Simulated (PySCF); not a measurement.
All values below come from PySCF 2.14.0 with PBE-D3(BJ)/def2-TZVP // TPSS-D3(BJ)/def2-SVP. All species are isolated molecules in the gas phase. 

Reference species: [Cu(CO)(CH3)] (neutral, multiplicity 1).

```
Item              Value
-------------  --------
HOMO–LUMO gap   2.48 eV
HOMO           -5.66 eV
```

Changed species: [Cu(C2H4)(H)] (L = C2H4, X = H; the reference has L = CO, X = CH3).

Q: What does the change do to the HOMO–LUMO gap and HOMO?

A: the HOMO–LUMO gap increases by 0.13 eV, to 2.61 eV; the HOMO rises by 0.31 eV, to -5.35 eV.
